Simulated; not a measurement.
`[CH3][In]([NH2])[Cl]` + H₂S → `[CH3][In]([SH])[Cl]` + NH₃  (ligand exchange at the In–N bond)

Gas-phase electronic energies from the program, PBE0-D4/def2-TZVP geometries. CBS: MP2 limit from def2 TZ/QZ plus the TZ coupled-cluster correction, frozen cores. This one scheme is used for every species. DFT in def2-TZVPP. B3LYP here is the variant with VWN-RPA as its local correlation; programs differ in this. HSE06 is defined as in plane-wave codes. Elements past krypton have def2 core potentials. For In outer-core shells are correlated without core-valence functions, which leaves a few kJ/mol of doubt a bond. Each species was taken in one conformer, which may not be the lowest.

```json
{"level": "LDA (SPW92)", "ΔE (kJ/mol)": "-81.9", "difference from CCSD(T)/CBS": "-1.2"}
{"level": "PBE-D4", "ΔE (kJ/mol)": "-86.4", "difference from CCSD(T)/CBS": "-5.7"}
{"level": "revPBE-D4", "ΔE (kJ/mol)": "-85.5", "difference from CCSD(T)/CBS": "-4.8"}
{"level": "BLYP-D4", "ΔE (kJ/mol)": "-81.7", "difference from CCSD(T)/CBS": "-1.0"}
{"level": "r2SCAN-D4", "ΔE (kJ/mol)": "-87.0", "difference from CCSD(T)/CBS": "-6.3"}
{"level": "PBE0-D4", "ΔE (kJ/mol)": "-89.2", "difference from CCSD(T)/CBS": "-8.5"}
{"level": "B3LYP-D4", "ΔE (kJ/mol)": "-84.4", "difference from CCSD(T)/CBS": "-3.7"}
{"level": "r2SCAN0-D4", "ΔE (kJ/mol)": "-89.4", "difference from CCSD(T)/CBS": "-8.7"}
{"level": "HSE06-D4", "ΔE (kJ/mol)": "-89.6", "difference from CCSD(T)/CBS": "-8.9"}
{"level": "BHLYP-D4", "ΔE (kJ/mol)": "-87.7", "difference from CCSD(T)/CBS": "-7.0"}
{"level": "CAM-B3LYP-D4", "ΔE (kJ/mol)": "-79.0", "difference from CCSD(T)/CBS": "1.7"}
{"level": "ωB97X-V", "ΔE (kJ/mol)": "-80.5", "difference from CCSD(T)/CBS": "0.2"}
{"level": "ωB97M-V", "ΔE (kJ/mol)": "-82.7", "difference from CCSD(T)/CBS": "-2.0"}
{"level": "B2PLYP", "ΔE (kJ/mol)": "-81.9", "difference from CCSD(T)/CBS": "-1.2"}
{"level": "PBE-QIDH", "ΔE (kJ/mol)": "-87.1", "difference from CCSD(T)/CBS": "-6.4"}
{"level": "PBE", "ΔE (kJ/mol)": "-85.4", "difference from CCSD(T)/CBS": "-4.7"}
{"level": "revPBE", "ΔE (kJ/mol)": "-86.0", "difference from CCSD(T)/CBS": "-5.3"}
{"level": "BLYP", "ΔE (kJ/mol)": "-80.3", "difference from CCSD(T)/CBS": "0.4"}
{"level": "r2SCAN", "ΔE (kJ/mol)": "-86.8", "difference from CCSD(T)/CBS": "-6.1"}
{"level": "PBE0", "ΔE (kJ/mol)": "-88.2", "difference from CCSD(T)/CBS": "-7.5"}
{"level": "B3LYP", "ΔE (kJ/mol)": "-82.7", "difference from CCSD(T)/CBS": "-2.0"}
{"level": "r2SCANh", "ΔE (kJ/mol)": "-87.8", "difference from CCSD(T)/CBS": "-7.1"}
{"level": "r2SCAN0", "ΔE (kJ/mol)": "-89.1", "difference from CCSD(T)/CBS": "-8.4"}
{"level": "HSE06", "ΔE (kJ/mol)": "-88.5", "difference from CCSD(T)/CBS": "-7.8"}
{"level": "LC-ωPBE", "ΔE (kJ/mol)": "-78.6", "difference from CCSD(T)/CBS": "2.1"}
{"level": "RPA@PBE/def2-TZVPP", "ΔE (kJ/mol)": "-75.4", "difference from CCSD(T)/CBS": "5.3"}
{"level": "HF/def2-SVP", "ΔE (kJ/mol)": "-91.9", "difference from CCSD(T)/CBS": "-11.2"}
{"level": "MP2/def2-SVP", "ΔE (kJ/mol)": "-82.2", "difference from CCSD(T)/CBS": "-1.5"}
{"level": "CCSD(T)/def2-SVP", "ΔE (kJ/mol)": "-81.3", "difference from CCSD(T)/CBS": "-0.6"}
{"level": "HF/def2-TZVPP", "ΔE (kJ/mol)": "-87.1", "difference from CCSD(T)/CBS": "-6.4"}
{"level": "MP2/def2-TZVPP", "ΔE (kJ/mol)": "-82.8", "difference from CCSD(T)/CBS": "-2.1"}
{"level": "SCS-MP2/def2-TZVPP", "ΔE (kJ/mol)": "-79.7", "difference from CCSD(T)/CBS": "1.0"}
{"level": "CCSD/def2-TZVPP", "ΔE (kJ/mol)": "-79.9", "difference from CCSD(T)/CBS": "0.8"}
{"level": "CCSD(T)/def2-TZVPP", "ΔE (kJ/mol)": "-80.2", "difference from CCSD(T)/CBS": "0.5"}
{"level": "HF/def2-QZVPP", "ΔE (kJ/mol)": "-86.0", "difference from CCSD(T)/CBS": "-5.3"}
{"level": "MP2/def2-QZVPP", "ΔE (kJ/mol)": "-82.7", "difference from CCSD(T)/CBS": "-2.0"}
{"level": "SCS-MP2/def2-QZVPP", "ΔE (kJ/mol)": "-79.7", "difference from CCSD(T)/CBS": "1.0"}
{"level": "HF/CBS(def2)", "ΔE (kJ/mol)": "-85.8", "difference from CCSD(T)/CBS": "-5.1"}
{"level": "MP2/CBS(def2)", "ΔE (kJ/mol)": "-83.3", "difference from CCSD(T)/CBS": "-2.6"}
{"level": "CCSD/CBS(def2)", "ΔE (kJ/mol)": "-80.4", "difference from CCSD(T)/CBS": "0.3"}
{"level": "CCSD(T)/CBS", "ΔE (kJ/mol)": "-80.7", "difference from CCSD(T)/CBS": "0"}
```

Largest T1 diagnostic among the species: 0.013.

From BLYP to BHLYP (50 % exact exchange), in def2-TZVPP and without D4, ΔE moves by −4.6 kJ/mol. Leaving LDA and LC-ωPBE aside and taking each functional with its dispersion term where it has one, the values spread over 10.6 kJ/mol, from HSE06-D4 to CAM-B3LYP-D4. LDA lies +3.5 kJ/mol from PBE without D4. In def2-TZVPP, CCSD(T) changes the Hartree–Fock value by +6.9 kJ/mol (the triples alone add −0.3 kJ/mol) and MP2 changes it by +4.3 kJ/mol.

CCSD(T)/CBS has its own doubt, a few kJ/mol and more with outer-core shells, so smaller differences from it don't rank the levels.

Wall times of runs on species here (3 to 9 atoms): BLYP-D4/def2-TZVPP single point (4 runs), 0.2 to 1.9 s each on 2 to 4 threads; CAM-B3LYP-D4/def2-TZVPP single point (4 runs), 0.25 to 3.3 s each on 2 to 4 threads; B3LYP-D4/def2-TZVPP single point (4 runs), 0.25 to 4.2 s each on 2 to 4 threads; wB97X-V/def2-TZVPP single point (4 runs), 0.45 to 7.5 s each on 2 to 4 threads; CCSD(T)/def2-QZVPP single point (2 runs), 8 to 10 s each on 2 threads; PBE0-D4/def2-TZVP vibrational analysis (4 runs), 2.9 s to 2 min each on 2 to 4 threads. They ran on AMD EPYC 7R13 or Arm Neoverse V1 (where recorded). Some hosts were shared, and the program was a development build.
